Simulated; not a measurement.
Basis sets compared for AlMe2(PH2) (C2H8AlP). The state is a singlet with charge 0. Geometry r2SCAN-D4/def2-SVP. The program on 4 threads of Arm Neoverse V1 on a shared host; times are rough, and most runs start from earlier orbitals.

```xyz
12

Al   -0.0369   -0.0446    0.1405
C    -0.6680    1.7064   -0.4694
H    -1.5578    2.0204    0.1066
H    -0.9498    1.7189   -1.5354
H     0.0854    2.4980   -0.3132
C    -0.1485   -1.6351   -0.9954
H     0.4162   -1.4929   -1.9346
H    -1.1964   -1.8136   -1.2996
H     0.2204   -2.5596   -0.5231
P     0.6543   -0.2617    2.3671
H     1.7781   -1.0916    2.0653
H     1.4030    0.9553    2.3913
```

Binding counts from free atoms (Al doublet, C triplet, H doublet, P quartet) in the same basis, without a counterpoise term.

```csv
level,functions,energy (Eh),HOMO (eV),LUMO (eV),binding per atom (eV),wall time
PBE-D4/def2-SVP,104,-664.1701,-5.67,-1.51,3.51,0.9 s
PBE0-D4/def2-SVP,104,-664.2472,-6.77,-0.77,3.49,1 s
```

Question: Estimate the rows for PBE-D4/def2-TZVP, PBE0-D4/def2-TZVP.

Answer: 
```csv
level,functions,energy (Eh),HOMO (eV),LUMO (eV),binding per atom (eV),wall time
PBE-D4/def2-TZVP,184,-664.4664,-5.77,-1.58,3.51,1.6 s
PBE0-D4/def2-TZVP,184,-664.5371,-6.83,-0.82,3.48,2.3 s
```
